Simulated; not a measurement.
Reactions of H$_{8}$OSSi$_{3}$ (`O[SiH2]S[SiH2][SiH3]`).

Gas-phase electronic energies from the program, PBE0-D4/def2-TZVP geometries. CBS: MP2 limit from def2 TZ/QZ plus the TZ coupled-cluster correction, frozen cores. Elements past krypton have def2 core potentials. For Ge, I, Se outer-core shells are correlated without core-valence functions, which leaves a few kJ/mol of doubt a bond. Scalar relativity is left out up to krypton. One conformer a species, not always the lowest.

(1) Order these by ΔE at CCSD(T)/CBS, lowest first. (Estimate.)
A. `O[SiH2]S[SiH2][SiH3]` + `[OH][GeH]([OH])[OH]` → `[OH][GeH]([OH])[O][SiH3]` + `O[SiH2]S[SiH3]`
B. `O[SiH2]S[SiH2][SiH3]` + GeH₄ → `O[SiH2][GeH3]` + `[SiH3][SiH2]S`
C. `O[SiH2]S[SiH2][SiH3]` + `NCS` → `NCS[SiH3]` + `O[SiH2]S[SiH3]`
D. `O[SiH2]S[SiH2][SiH3]` + `[SiH3][SeH]` → `O[SiH2][Se][SiH3]` + `[SiH3][SiH2]S`
E. `O[SiH2]S[SiH2][SiH3]` + `O[SiH2][SeH]` → `O[SiH2][Se][SiH3]` + `O[SiH2]S[SiH3]`
F. `O[SiH2]S[SiH2][SiH3]` + HI → `O[SiH2]I` + `[SiH3][SiH2]S`

Largest T1 diagnostic: 0.012, for `O[SiH2]S[SiH2][SiH3]`.

Results:

(1) A (-99.4 kJ/mol), E (-66.4 kJ/mol), C (-53.3 kJ/mol), F (-18.7 kJ/mol), D (-0.9 kJ/mol), B (+67.3 kJ/mol).

Wall-clock times of runs on species here: PBE0-D4/def2-TZVP vibrational analysis (10 runs), 3.6 s to 3.3 min each. They ran on 2 to 4 threads of various AMD EPYC, Arm Neoverse and Intel Xeon processors (where recorded). Some shared hosts; development build.
